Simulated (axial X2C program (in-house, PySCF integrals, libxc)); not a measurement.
# Levels of DsF by electron attachment to DsF⁺ (EOM-EA-CCSD)

Computed with an in-house all-electron X2C program for linear molecules (integrals from PySCF): two-component X2C with atomic mean-field Coulomb and Gaunt terms, Gaussian nuclei, basis Ds dyall-acv3z, F dyall-av3z with contracted cores.

R = 1.734 Å (0.920 times 1.885 Å, the PBE0 minimum at charge 0 for the lowest determinant).

Levels of DsF obtained by attaching an electron to DsF⁺:

```json
{"Ω": "3/2", "binding energy (eV)": "9.662", "above lowest (cm⁻¹)": "0", "attached spinor": "64% Ds dπ, 23% Ds dδ", "one-particle weight": "0.94"}
{"Ω": "1/2", "binding energy (eV)": "8.512", "above lowest (cm⁻¹)": "9279", "attached spinor": "34% Ds dσ, 26% Ds pσ, 10% Ds sσ", "one-particle weight": "0.94"}
{"Ω": "1/2", "binding energy (eV)": "5.126", "above lowest (cm⁻¹)": "36588", "attached spinor": "74% Ds pπ, 10% F pπ", "one-particle weight": "0.94"}
```

This point took 44 s on 1 thread of Intel(R) Xeon(R) Processor @ 2.30GHz, on a shared host.

Reference electrons by ω block (each with its −ω partner): 1/2: 32, 3/2: 17, 5/2: 8, 7/2: 2. 16 electrons of DsF⁺ correlated (inner shells frozen), 92 natural virtual spinors (a truncated set); levels can be off by some tenths of an eV. Roots sought by Ω: (1/2: 5, 3/2: 4, 5/2: 2, 7/2: 1); rows need 60 % one-particle weight and stop where some Ω has no more roots. Missing are any skipped roots, higher Ω and states of a further excitation; these come out far too high here and may in truth be low or lowest. T1 of the reference 0.031 (Lee–Taylor). The reference was not checked to be the lowest state of its species. Number of frozen shells: Ds 6 s, 5 p, 3 d, 2 f; F 1 s. Large amplitudes in the reference (orbital relaxation or multireference character) lower the reliability.
